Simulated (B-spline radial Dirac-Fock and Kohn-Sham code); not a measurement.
Z = 109 (meitnerium), transition energy 494 keV. Model: a Dirac-Hartree-Slater potential of the neutral atom with a Latter tail (no hole, which puts coefficients of high multipoles low close above an edge), finite nucleus with surface currents. Program: a radial B-spline solver. Subshells that would emit electrons below 1 keV are left out.

Q: A pure transition shows α(K) = 2.51, L1/L2 = 3.52 and L1/L3 = 4.89. What is its multipolarity?
A. M3
B. E4
C. E1
D. E2
E. E3
F. M4
G. M2
H. M1

A: A. For comparison, α(K), L1/L2, L1/L3 are E1 0.0179, 2.73, 8.44; E2 0.0564, 0.469, 2.98; E3 0.131, 0.310, 3.03; E4 0.259, 0.252, 2.80; M1 0.911, 4.92, 494; M2 1.67, 4.56, 24.6; M4 3.84, 2.86, 2.01.

Values without a named source are computed, but for edge energies of neutral atoms, which are taken from tables.
